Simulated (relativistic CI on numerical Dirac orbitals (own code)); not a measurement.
Line list: Electric-dipole lines, Cf62+

These numbers are calculated, not measured: Dirac-Coulomb-Breit CI, KLI orbitals optimised for each configuration, a model potential for QED, unscaled Slater integrals (own radial code, finite nucleus).

Configuration list (outside the closed core [Ar] 3d10): 4s2 4p6, 4s2 4p5 4d, 4s2 4p5 4f, 4s 4p6 4d, 4s 4p6 4f, 4s2 4p5 5s, 4p6 4d 4f, 4p6 4d2, 4p5 4d3, 4p5 4d2 4f, 4p5 4d2 5s, 4p6 4f2, 4p5 4d 4f2, 4p5 4f3, 4p5 4f2 5s. Double excitations out of closed p, d and f shells are left out; levels of such configurations are missing from the list, as are those of other unlisted configurations, and high levels can miss mixing partners.

```csv
λ vac (nm),Lower,Upper,A (s⁻¹),log gf,S velocity/length
0.85798,4s2 4p6 1S_0 [1],4s2 4p5 5s 1P°_1 [35],2.32e+13,-0.11,0.96
1.7672,4s2 4p6 1S_0 [1],4s2 4p5 4d 3D°_1 [19],1.41e+13,0.30,0.84
1.9653,4s2 4p5 4d 1D°_2 [7],4s 4p6 4d 1D_2 [25],5.05e+12,0.16,0.91
1.9863,4s2 4p5 4f 1F_3 [15],4s 4p6 4f 1F°_3 [33],4.43e+12,0.26,0.96
1.9864,4s2 4p5 4d 3F°_3 [4],4s 4p6 4d 3D_2 [23],8.53e+12,0.40,0.96
1.9902,4s2 4p5 4f 3G_5 [14],4s 4p6 4f 3F°_4 [32],7.89e+12,0.63,0.88
1.9904,4s2 4p5 4d 3D°_3 [8],4s 4p6 4d 1D_2 [25],3.84e+12,0.06,0.95
1.9914,4s2 4p5 4f 3G_4 [12],4s 4p6 4f 3F°_3 [31],8.06e+12,0.53,0.89
1.9930,4s2 4p5 4d 3F°_4 [6],4s 4p6 4d 3D_3 [24],7.62e+12,0.50,0.98
1.9938,4s2 4p5 4d 3D°_2 [5],4s 4p6 4d 3D_2 [23],3.28e+12,-0.01,0.91
1.9940,4s2 4p5 4d 3P°_1 [3],4s 4p6 4d 3D_1 [22],5.64e+12,0.00,0.89
2.0001,4s2 4p5 4f 3D_2 [11],4s 4p6 4f 3F°_2 [30],4.09e+12,0.09,0.99
2.0078,4s2 4p5 4f 3F_3 [13],4s 4p6 4f 3F°_3 [31],3.20e+12,0.13,0.99
2.0078,4s2 4p5 4f 1D_2 [17],4s 4p6 4f 1F°_3 [33],3.88e+12,0.21,0.98
2.0093,4s2 4p5 4d 3D°_2 [5],4s 4p6 4d 3D_1 [22],5.17e+12,-0.03,0.96
2.0236,4s2 4p5 4f 3F_4 [16],4s 4p6 4f 3F°_4 [32],3.36e+12,0.27,0.99
2.0316,4s2 4p5 4d 3D°_3 [8],4s 4p6 4d 3D_3 [24],3.39e+12,0.17,0.94
2.0790,4s2 4p5 4d 1P°_1 [9],4s 4p6 4d 1D_2 [25],3.27e+12,0.03,1.00
3.0750,4p6 4d2 3F_2 [36],4p6 4d 4f 3G°_3 [82],5.43e+12,0.73,0.92
3.1347,4p6 4d2 3F_3 [38],4p6 4d 4f 3G°_4 [118],2.45e+12,0.51,0.94
3.2079,4p6 4d2 1G_4 [40],4p6 4d 4f 3G°_5 [117],2.60e+12,0.64,0.97
3.2722,4s2 4p5 4d 3D°_2 [5],4s2 4p5 4f 3F_3 [13],9.90e+11,0.05,0.97
3.2962,4s2 4p5 4d 3F°_3 [4],4s2 4p5 4f 3G_4 [12],1.20e+12,0.24,1.03
3.3948,4s2 4p6 1S_0 [1],4s2 4p5 4d 1P°_1 [9],3.00e+12,0.19,0.72
3.4099,4p6 4d2 1G_4 [40],4p5 4d3 1F°_3 [114],2.60e+12,0.50,0.90
3.4395,4p6 4d2 3F_4 [44],4p5 4d3 3F°_4 [135],3.11e+12,0.70,0.81
3.6374,4p6 4d2 3F_4 [44],4p6 4d 4f 3G°_5 [132],1.78e+12,0.59,0.96
3.8729,4s2 4p5 4d 1D°_2 [7],4s2 4p5 4f 1F_3 [15],6.56e+11,0.01,0.90
3.8816,4s2 4p5 4d 3F°_4 [6],4s2 4p5 4f 3G_5 [14],7.92e+11,0.29,1.05
3.9006,4s2 4p5 4d 3D°_3 [8],4s2 4p5 4f 3F_4 [16],7.21e+11,0.17,0.97
```

Terms are leading LS components. Brackets give the number of a level in order of energy, since labels repeat. The list gives strong lines, with weight on those to low levels, among the lowest 200 of 1757 levels, so that lines to higher ones, which can be the strongest, are missing. Levels whose partners in the same complex of configurations lie outside the list can be far off, and so can their lines. Rates are taken at the computed energies, electric ones in the length gauge. A velocity-to-length ratio far from 1 marks an uncertain rate.

At this charge energies of transitions that change n are usually good to better than 1 %, and those within a shell (Δn = 0) to a few per cent.

LS names give the leading component of a level, which can be under half, so a name can repeat, a term be missing and a line seem to break the LS rules.

Run time: the calculation behind this took 2 s of wall time on one thread of Arm Neoverse N1. The host was shared with other jobs, which can slow a run.
